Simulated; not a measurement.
Reactions of CH5AlOS, SMILES `C[S][AlH][OH]`.

Computed with an electronic-structure code on PBE0-D4/def2-TZVP structures; ΔE is electronic, products minus reactants. CBS: MP2 limit from def2 TZ/QZ plus the TZ coupled-cluster correction, frozen cores. This one scheme is used for every species. Double bonds are as drawn, so ΔE can hold a change between cis and trans. Elements past krypton have def2 core potentials. For Ge, I, Mg outer-core shells are correlated without core-valence functions, which leaves a few kJ/mol of doubt a bond. Scalar relativity is left out up to krypton. One conformer a species, not always the lowest.

Order these by ΔE at CCSD(T)/CBS, lowest first. (Estimate.)
A. `C[S][AlH][OH]` + HI → `[OH][AlH][I]` + CH₃SH
B. `C[S][AlH][OH]` + `O[SiH2][O][GeH2][OH]` → `C[S][AlH2]` + `[OH][GeH2][O][SiH](O)O`
C. `C[S][AlH][OH]` + `FCC[SiH2]Cl` → `C[S][AlH][CH2]F` + `OC[SiH2]Cl`
D. `C[S][AlH][OH]` + CH₄ → `[CH3][AlH][S]C` + H₂O
E. `C[S][AlH][OH]` + `C/N=[CH]\[GeH3]` → `C[S][AlH][GeH3]` + `C/N=C/O`
F. `C[S][AlH][OH]` + `OCCN[SiH3]` → `[OH][AlH][CH2]N[SiH3]` + `CSCO`
G. `C[S][AlH][OH]` + `CF` → `C[S][AlH][CH2]F` + H₂O
H. `C[S][AlH][OH]` + `C[S][Mg][Cl]` → `C[S][AlH][Cl]` + `C[S][Mg][OH]`

A (-0.52 eV), B (+0.09 eV), H (+0.53 eV), E (+0.99 eV), F (+1.32 eV), D (+1.46 eV), G (+1.65 eV), C (+2.53 eV).

Largest T1 diagnostic: 0.013, for `C/N=C/O`.

Wall times of runs on species here (2 to 14 atoms): PBE0-D4/def2-TZVP relaxation (23 runs), 0.8 s to 2 min each on 2 to 4 threads, plus one NVIDIA H100 GPU for 2 of the runs; PBE0-D4/def2-TZVP vibrational analysis (16 runs), 0.8 s to 4.1 min each on 2 to 4 threads. They ran on various AMD EPYC, Arm Neoverse and Intel Xeon processors (where recorded). Some hosts and some GPUs were shared, and the program was a development build.
